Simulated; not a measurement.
All-electron atom: Gd20+ in [Kr] 4d8. Method: Dirac Kohn-Sham, PBEsol, spin-unpolarised, spherical densities, finite nucleus; open shells fill j = l - 1/2 first; Fermi nuclear charge, rms radius 5.1569 fm; computed with a radial shooting solver on a logarithmic mesh with Libxc functionals.

Spin-orbit splittings of the eigenvalues, e(l+1/2) - e(l-1/2), with zeta = 2 splitting/(2l+1) and mean radii in bohr:

| shell | occ. | splitting (eV) | zeta (eV) | <r> j=l-1/2 | <r> j=l+1/2 |
|---|---|---|---|---|---|
| 2p | 6 | 695.3 | 463.5 | 0.07748 | 0.08432 |
| 3p | 6 | 143.4 | 95.63 | 0.2331 | 0.2459 |
| 3d | 10 | 31.27 | 12.51 | 0.2179 | 0.2219 |
| 4p | 6 | 36.60 | 24.40 | 0.5341 | 0.5573 |
| 4d | 8 | 7.307 | 2.923 | 0.5659 | 0.5728 |

Cost: the run behind this took 3.5 s (wall time) on one thread (processor not recorded).
